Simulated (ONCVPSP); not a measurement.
Pr (Z = 59) ONCV: all-electron and pseudo phase curves

- Element: Pr
- Generator: ONCVPSP 4.0.1
- Type: optimised norm-conserving Vanderbilt (ONCV)
- Functional: PBE
- Relativity: fully relativistic
- Frozen core: [Kr] 4d10
- Valence charge: 13
- Reference configuration: 4f2.5 5s2 5p6 5d0.5 6s2
- Partial waves: 5s+6s: rc 2.35 bohr, ncon 5, nbas 9, qcut 5.6 1/bohr, 2 projectors; 5p: rc 2.25 bohr, ncon 3, nbas 6, qcut 6 1/bohr, 3 projectors, debl 1.4 Ha; 5d: rc 2.35 bohr, ncon 4, nbas 9, qcut 3.8 1/bohr, 2 projectors, debl 0.4 Ha; 4f: rc 1.85 bohr, ncon 5, nbas 10, qcut 8.5 1/bohr, local
- Local potential: the f channel
- Core correction: Teter function fitted to the true core (icmod 2), fcfact 0.5

Open shells are filled in proportion to 2j + 1.

The phase is arctan(r·R′/R) of the radial function R(r), unwrapped; energies in Ha, scanned from -3 to 5 Ha. A pole is an energy at which the radial function vanishes at the test radius. The pseudo phase is shifted by a multiple of π to meet the all-electron one at the reference energy, and phase errors are pseudo minus all-electron; the curves can meet again beyond the range given. Levels narrower than the energy grid can be missing from the lists of poles.

For each channel, where are the poles, and over which energies does the pseudopotential scatter like the atom?

```json
{"channel": "s", "radius (bohr)": "2.39", "reference energy (Ha)": "-0.13", "poles, all-electron": "-1.25, 3.38", "poles, pseudo": "-1.25, 3.29", "unbroken range about the reference energy with phases within 0.05 rad": "below 4.5", "phase error 1 Ha above the reference energy (rad)": "-0.002"}
{"channel": "p3/2", "radius (bohr)": "2.28", "reference energy (Ha)": "-0.80", "poles, all-electron": "-0.20", "poles, pseudo": "-0.20, 4.54", "unbroken range about the reference energy with phases within 0.05 rad": "below 4.5", "phase error 1 Ha above the reference energy (rad)": "+0.000"}
{"channel": "p1/2", "radius (bohr)": "2.28", "reference energy (Ha)": "-0.91", "poles, all-electron": "-0.40, 4.79", "poles, pseudo": "-0.40, 4.75", "unbroken range about the reference energy with phases within 0.05 rad": "the whole range", "phase error 1 Ha above the reference energy (rad)": "+0.000"}
{"channel": "d5/2", "radius (bohr)": "2.39", "reference energy (Ha)": "-0.09", "poles, all-electron": "0.97", "poles, pseudo": "0.97, 3.79", "unbroken range about the reference energy with phases within 0.05 rad": "below 2.2", "phase error 1 Ha above the reference energy (rad)": "-0.000"}
{"channel": "d3/2", "radius (bohr)": "2.39", "reference energy (Ha)": "-0.10", "poles, all-electron": "0.93", "poles, pseudo": "0.93, 4.08", "unbroken range about the reference energy with phases within 0.05 rad": "below 2.3", "phase error 1 Ha above the reference energy (rad)": "-0.000"}
{"channel": "f7/2", "radius (bohr)": "1.88", "reference energy (Ha)": "-0.12", "poles, all-electron": "0.12, 4.75", "poles, pseudo": "0.15", "unbroken range about the reference energy with phases within 0.05 rad": "-0.3 to 0.2", "phase error 1 Ha above the reference energy (rad)": "+0.231"}
{"channel": "f5/2", "radius (bohr)": "1.88", "reference energy (Ha)": "-0.14", "poles, all-electron": "0.10, 4.73", "poles, pseudo": "0.15", "unbroken range about the reference energy with phases within 0.05 rad": "-0.2 to 0.1", "phase error 1 Ha above the reference energy (rad)": "+0.240"}
```

Note: ghosts flagged at negative energy: s at -202.0 eV; GHOST(+) flagged for p3/2 at 124.8 eV, p1/2 at 146.9 eV. A true bound ghost makes a file unfit for plane-wave use.

Phases in the d3/2 channel:

```tsv
E (Ha)	all-electron	pseudo
-2.98	1.350	1.349
-2.76	1.338	1.337
-2.54	1.323	1.323
-2.32	1.306	1.306
-2.10	1.285	1.285
-1.88	1.259	1.259
-1.66	1.225	1.225
-1.44	1.179	1.179
-1.22	1.113	1.113
-1.00	1.011	1.010
-0.78	0.830	0.830
-0.56	0.468	0.468
-0.34	-0.212	-0.212
-0.12	-0.853	-0.853
0.10	-1.183	-1.183
0.32	-1.353	-1.353
0.54	-1.456	-1.456
0.76	-1.527	-1.527
0.98	-1.584	-1.584
1.20	-1.634	-1.635
1.42	-1.683	-1.685
1.64	-1.737	-1.740
1.86	-1.804	-1.812
2.08	-1.898	-1.918
2.30	-2.053	-2.110
2.52	-2.360	-2.561
2.74	-3.021	-3.491
2.96	-3.783	-4.117
3.18	-4.167	-4.369
3.40	-4.347	-4.497
3.62	-4.447	-4.579
3.84	-4.511	-4.644
4.06	-4.557	-4.707
4.28	-4.591	-4.794
4.50	-4.617	-4.996
4.72	-4.640	-6.457
4.94	-4.659	-7.503
```

Cost: the ONCVPSP run behind this took 11 s (wall time) on one thread (processor not recorded).
